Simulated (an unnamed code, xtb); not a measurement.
Gas-phase reaction 2 R1 → P1, each structure at its B3LYP-D3(BJ)/def2-TZVP stationary point, reached from a drawn start (curvature not checked).
R1: H2O (SMILES O), charge 0, multiplicity 1.
P1, H4O2 (SMILES O.O) (charge 0, multiplicity 1, Z-matrix in Å and degrees):
```
O
H 1 0.9636
H 1 0.9636 2 105.72
H 1 1.9312 2 109.22 3 -117.41
O 4 0.9707 1 172.63 2 57.59
H 5 0.9617 4 105.40 1 180.00
```

P less R. No zero-point or thermal terms. One arrangement of each flexible species, with no search for the lowest. No counterpoise correction.

Correlated levels freeze the cores. CBS(a, b) extrapolates the correlation energy as X⁻³ and adds the Hartree–Fock energy of set b.

Programs: unnamed code (Gaussian orbitals); xtb for the GFN methods. No computed number here is a measurement.

The comparison value is -219.8 meV (MP2/CBS(aug-cc-pVTZ, aug-cc-pVQZ) + ΔCCSD(T)/aug-cc-pVTZ). It is a level with limits of its own, not the exact answer.

**Question.** Order these levels by how close they come to the comparison value for the reaction energy, closest first: PBE/def2-TZVPPD, B3LYP/def2-TZVPPD, GFN1-xTB. Give each level's value less the comparison value.

**Answer.** PBE/def2-TZVPPD (0.1 meV), GFN1-xTB (12.2 meV), B3LYP/def2-TZVPPD (22.9 meV)

The unnamed code is an electronic-structure program.
